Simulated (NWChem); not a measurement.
System: C2H6F2OSi; SMILES [SiH2]([C@@H](CO)F)F

Input file for NWChem:

```
start job
memory heap 200 mb stack 900 mb global 1100 mb
geometry units angstroms noautoz
  O     -0.205987    -2.737208     0.310370
  C     -0.691048    -1.530380    -0.195684
  C      0.121068    -0.355322     0.306184
  F      1.448081    -0.573263    -0.082691
  Si    -0.407011     1.350466    -0.332814
  F      0.428863     2.483513     0.477960
  H      0.737768    -2.759836     0.109835
  H     -1.736442    -1.420635     0.136221
  H     -0.698112    -1.523492    -1.305967
  H      0.105334    -0.362179     1.412153
  H     -1.857052     1.564848    -0.064783
  H     -0.088207     1.477126    -1.779916
end
basis spherical
  * library 3-21g
end
dft
  xc hfexch
  iterations 150
end
tddft
  cis
  nroots 6
  notriplet
end
task tddft energy
```

Output (shortened):

```
             Northwest Computational Chemistry Package (NWChem) 7.3.0
             --------------------------------------------------------

 C1  symmetry detected

                             Geometry "geometry" -> ""
                             -------------------------

 Output coordinates in angstroms (scale by  1.889725989 to convert to a.u.)

  No.       Tag          Charge          X              Y              Z
 ---- ---------------- ---------- -------------- -------------- --------------
    1 O                    8.0000    -0.12148516    -2.74290287     0.30727765
    2 C                    6.0000    -0.71657411    -1.54756501    -0.09873368
    3 C                    6.0000     0.13395540    -0.35247538     0.27613363
    4 F                    9.0000     1.38451946    -0.52889907    -0.32772873
    5 Si                  14.0000    -0.53930590     1.34119656    -0.24835964
    6 F                    9.0000     0.38660880     2.49299208     0.42683247
    7 H                    1.0000     0.77671359    -2.73655582    -0.04570752
    8 H                    1.0000    -1.69581569    -1.47066393     0.40149192
    9 H                    1.0000    -0.90628139    -1.53370395    -1.19264625
   10 H                    1.0000     0.30047375    -0.36694589     1.36953395
   11 H                    1.0000    -1.93094502     1.51123795     0.25646273
   12 H                    1.0000    -0.46642343     1.48650802    -1.72665449

 Effective nuclear repulsion energy (a.u.)     316.8477420898

  xc_inp: hfexch multiplicative factor not found.

                                 NWChem DFT Module
                                 -----------------

 Summary of "ao basis" -> "ao basis" (spherical)
 ------------------------------------------------------------------------------
       Tag                 Description            Shells   Functions and Types
 ---------------- ------------------------------  ------  ---------------------
 O                           3-21g                   5        9   3s2p
 C                           3-21g                   5        9   3s2p
 F                           3-21g                   5        9   3s2p
 Si                          3-21g                   7       13   4s3p
 H                           3-21g                   2        2   2s

            General Information
            -------------------
          SCF calculation type: DFT
          Wavefunction type:  closed shell.
          No. of atoms     :    12
          No. of electrons :    58
           Alpha electrons :    29
            Beta electrons :    29
          Charge           :     0
          Spin multiplicity:     1
          Use of symmetry is: off; symmetry adaption is: off
          Maximum number of iterations: 150
          AO basis - number of functions:    70
                     number of shells:    44
          Convergence on energy requested:  1.00D-06
          Convergence on density requested:  1.00D-05
          Convergence on gradient requested:  5.00D-04

              XC Information
              --------------
                     Hartree-Fock (Exact) Exchange  1.000

      Superposition of Atomic Density Guess
      -------------------------------------

 Sum of atomic energies:        -637.32133895

      Non-variational initial energy
      ------------------------------

 Total energy =    -639.432576
 1-e energy   =   -1513.707160
 2-e energy   =     557.426842
 HOMO         =      -0.305360
 LUMO         =       0.070895

   convergence    iter        energy       DeltaE   RMS-Dens  Diis-err
 ---------------- ----- ----------------- --------- --------- ---------
 d= 0,ls=0.0,diis     1   -638.3687086579 -9.55D+02  1.31D-02  7.98D-01
 d= 0,ls=0.0,diis     2   -638.4490600985 -8.04D-02  4.06D-03  2.82D-01
 d= 0,ls=0.0,diis     3   -638.4707952577 -2.17D-02  1.23D-03  3.79D-03
 d= 0,ls=0.0,diis     4   -638.4716702831 -8.75D-04  2.56D-04  1.46D-04
 d= 0,ls=0.0,diis     5   -638.4717042719 -3.40D-05  8.90D-05  1.60D-05
  Resetting Diis
 d= 0,ls=0.0,diis     6   -638.4717080238 -3.75D-06  2.49D-05  1.66D-06
 d= 0,ls=0.0,diis     7   -638.4717083392 -3.15D-07  4.46D-06  9.93D-08

         Total DFT energy =     -638.471708339189
      One electron energy =    -1515.512308566854
           Coulomb energy =      621.468302954453
    Exchange-Corr. energy =      -61.275444816543
 Nuclear repulsion energy =      316.847742089755

 Numeric. integr. density =        0.000000000000

                       DFT Final Molecular Orbital Analysis
                       ------------------------------------

[...]

                                NWChem TDDFT Module
                                -------------------

            General Information
            -------------------
           No. of orbitals :     140
            Alpha orbitals :      70
             Beta orbitals :      70
        Alpha frozen cores :       0
         Beta frozen cores :       0
     Alpha frozen virtuals :       0
      Beta frozen virtuals :       0
         Spin multiplicity :       1
    Number of AO functions :      70
        Use of symmetry is : off
      Symmetry adaption is : off
         Schwarz screening :  0.10D-07

              XC Information
              --------------
              Hartree-Fock (Exact) Exchange   1.00

             TDDFT Information
             -----------------
          Calculation type : CIS
         Wavefunction type : Restricted singlets
          No. of electrons :      58
           Alpha electrons :      29
            Beta electrons :      29
              No. of roots :       6
          Max subspacesize :    5200
            Max iterations :     100
               Target root :       1
           Target symmetry : none
      Symmetry restriction : off
                 Algorithm : Optimal
        Davidson threshold :  0.10D-03

    6 smallest eigenvalue differences (eV)
--------------------------------------------------------
  No. Spin  Occ  Vir  Irrep   E(Occ)    E(Vir)   E(Diff)
--------------------------------------------------------
    1    1   29   30 a        -0.439     0.146    15.899
    2    1   28   30 a        -0.462     0.146    16.532
    3    1   29   31 a        -0.439     0.195    17.246
    4    1   27   30 a        -0.497     0.146    17.498
    5    1   29   32 a        -0.439     0.218    17.851
    6    1   26   30 a        -0.511     0.146    17.876
--------------------------------------------------------

  Entering Davidson iterations
  Restricted singlet excited states

  Iter   NTrls   NConv    DeltaV     DeltaE      Time
  ----  ------  ------  ---------  ---------  ---------
    1      6       0     0.94E-01   0.10+100        1.1
    2     12       0     0.64E-01   0.37E-01        1.1
    3     18       0     0.58E-01   0.12E-01        1.1
    4     24       0     0.56E-01   0.15E-01        1.1
    5     30       0     0.57E-01   0.11E-01        1.1
    6     36       0     0.32E-01   0.62E-02        1.1
    7     42       0     0.16E-01   0.17E-02        1.1
    8     48       0     0.70E-02   0.29E-03        1.1
    9     54       1     0.30E-02   0.59E-04        1.1
   10     59       2     0.14E-02   0.11E-04        1.1
   11     63       4     0.59E-03   0.20E-05        1.1
   12     65       4     0.21E-03   0.29E-06        1.1
   13     67       6     0.74E-04   0.34E-07        1.1
  ----  ------  ------  ---------  ---------  ---------
  Convergence criterion met

  Ground state a        -638.471708339189 a.u.

  ----------------------------------------------------------------------------
  Root   1 singlet a              0.352135270 a.u.                9.5821 eV
  ----------------------------------------------------------------------------
     Transition Moments    X  0.17048   Y  0.06855   Z -0.00771
     Dipole Oscillator Strength                    0.0079399026
     Electric Quadrupole                           0.0000002989
     Magnetic Dipole                               0.0000023383
     Total Oscillator Strength                     0.0079425399

     Occ.   22  a   ---  Virt.   30  a       -0.08140
     Occ.   23  a   ---  Virt.   32  a        0.06304
     Occ.   24  a   ---  Virt.   32  a       -0.06303
     Occ.   25  a   ---  Virt.   30  a       -0.10760
     Occ.   25  a   ---  Virt.   36  a        0.05772
     Occ.   26  a   ---  Virt.   30  a       -0.13427
     Occ.   27  a   ---  Virt.   30  a        0.06259
     Occ.   28  a   ---  Virt.   30  a        0.37776
     Occ.   28  a   ---  Virt.   31  a       -0.07356
     Occ.   28  a   ---  Virt.   32  a       -0.10172
     Occ.   28  a   ---  Virt.   34  a       -0.09880
     Occ.   28  a   ---  Virt.   36  a       -0.09109
     Occ.   28  a   ---  Virt.   38  a        0.06564
     Occ.   28  a   ---  Virt.   39  a        0.06581
     Occ.   28  a   ---  Virt.   42  a       -0.06219
     Occ.   29  a   ---  Virt.   30  a       -0.71353
     Occ.   29  a   ---  Virt.   31  a        0.25390
     Occ.   29  a   ---  Virt.   32  a        0.27573
     Occ.   29  a   ---  Virt.   33  a       -0.05286
     Occ.   29  a   ---  Virt.   34  a       -0.07753
     Occ.   29  a   ---  Virt.   35  a       -0.10251
     Occ.   29  a   ---  Virt.   36  a       -0.08855
     Occ.   29  a   ---  Virt.   37  a        0.12875
     Occ.   29  a   ---  Virt.   38  a       -0.05784
     Occ.   29  a   ---  Virt.   39  a       -0.10202
  ----------------------------------------------------------------------------
  Root   2 singlet a              0.372348941 a.u.               10.1321 eV
  ----------------------------------------------------------------------------
     Transition Moments    X -0.00835   Y  0.23848   Z  0.01095
     Dipole Oscillator Strength                    0.0141649962
     Electric Quadrupole                           0.0000001671
     Magnetic Dipole                               0.0000012767
     Total Oscillator Strength                     0.0141664400

[...]
```

Level: Hartree-Fock/3-21G, CIS. STO-3G and 3-21G are far too small for this property and stand as cheap habits. Coordinates come from a PBE0/def2-SVP optimisation.
